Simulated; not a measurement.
A nudged elastic band was laid between two geometries of CH6ClNOSi (11 atoms, charge 0, multiplicity 1).

The calculation used RKS PBE-D4/def2-SVP.

```yaml
movable_images: 9
climbing_image: yes
spring: 5.0 eV/Å²
optimiser: quadratic models (default)
start_path: through a guess of the saddle point
force_threshold: 0.05 eV/Å
iteration_limit: 60
end_points: relaxed
```

First end point:

```xyz
11
Properties=species:S:1:pos:R:3
N -0.256 0.754 2.009
C -0.372 -0.105 0.886
O 0.524 0.264 -0.199
Si 0.520 -0.429 -1.712
Cl -1.333 -0.153 -2.638
H -0.485 1.723 1.756
H 0.701 0.751 2.380
H -0.138 -1.149 1.194
H -1.416 -0.077 0.505
H 1.571 0.277 -2.505
H 0.749 -1.914 -1.656
```

Last end point:

```xyz
11
Properties=species:S:1:pos:R:3
N -0.303 -0.301 1.543
C 0.120 1.320 -0.530
O 1.075 2.065 -0.387
Si 0.390 -0.421 -1.313
Cl -1.357 -1.591 -1.285
H -0.479 0.427 2.246
H 0.442 -0.901 1.920
H -1.149 -0.882 1.480
H -0.934 1.631 -0.240
H 0.745 -0.246 -2.767
H 1.515 -1.156 -0.646
```

**Question.** What changes between the two ends?

**Answer.** Bonds broken: N1–C2, C2–H8, O3–Si4. Bonds formed: N1–H8, C2–Si4. CH6ClNOSi becomes CH3ClOSi + H3N.

**Question.** Give the energies along the band, and the barrier.

**Answer.** The run converged. The highest image is number 4 of 0 to 10, 331.8 kJ/mol above the first end and 189.9 kJ/mol above the last; the last end lies 141.9 kJ/mol above the first. Neighbouring images differ by up to 2.5 eV, so the band resolves the path poorly. A vibrational analysis at the climbing image gives one clearly imaginary mode, 1338i cm⁻¹: a first-order saddle point. The orbitals stay closed-shell, which can raise the energy where a bond breaks towards radicals; this wasn't checked here.

| image | path coordinate (Å) | energy (kJ/mol) | N1–C2 (Å) | C2–H8 (Å) | O3–Si4 (Å) |
| --- | --- | --- | --- | --- | --- |
| 0 | 0.00 | 0.0 | 1.42 | 1.11 | 1.66 |
| 1 | 0.76 | 0.3 | 1.42 | 1.11 | 1.66 |
| 2 | 1.51 | 1.3 | 1.42 | 1.11 | 1.66 |
| 3 | 2.27 | 88.6 | 1.43 | 1.12 | 1.67 |
| 4 | 3.03 | 331.8 | 1.55 | 1.48 | 1.68 |
| 5 | 3.93 | 251.3 | 1.54 | 2.10 | 1.73 |
| 6 | 4.83 | 236.9 | 1.54 | 2.17 | 1.79 |
| 7 | 5.73 | 188.3 | 2.11 | 2.83 | 2.50 |
| 8 | 6.63 | 152.7 | 2.53 | 3.32 | 2.73 |
| 9 | 7.53 | 145.6 | 2.59 | 3.30 | 2.75 |
| 10 | 8.43 | 141.9 | 2.67 | 3.24 | 2.74 |

**Question.** What is the geometry of the highest image?

**Answer.** 
```xyz
11
Properties=species:S:1:pos:R:3:forces:R:3
N -0.057 0.373 1.857 0.00 0.00 0.00
C -0.663 0.135 0.449 0.00 0.00 0.00
O 0.152 0.751 -0.544 0.00 0.00 0.00
Si 0.558 -0.400 -1.696 0.00 -0.01 0.01
Cl -1.084 -0.986 -2.836 0.00 0.00 0.00
H -0.170 1.274 2.382 0.00 0.00 0.00
H 0.928 0.079 1.870 0.00 0.00 0.00
H -0.633 -0.611 1.727 0.00 0.00 0.00
H -1.636 0.668 0.507 0.00 0.00 0.00
H 1.516 0.288 -2.622 0.00 0.00 0.00
H 1.155 -1.626 -1.074 0.00 0.00 0.00
```

The band took 28 iterations and roughly 11 core-minutes.

The run took 5.7 min on 2 threads of Intel(R) Xeon(R) Platinum 8488C (Sapphire Rapids), with other jobs on the host, peak memory 0.16 GiB.
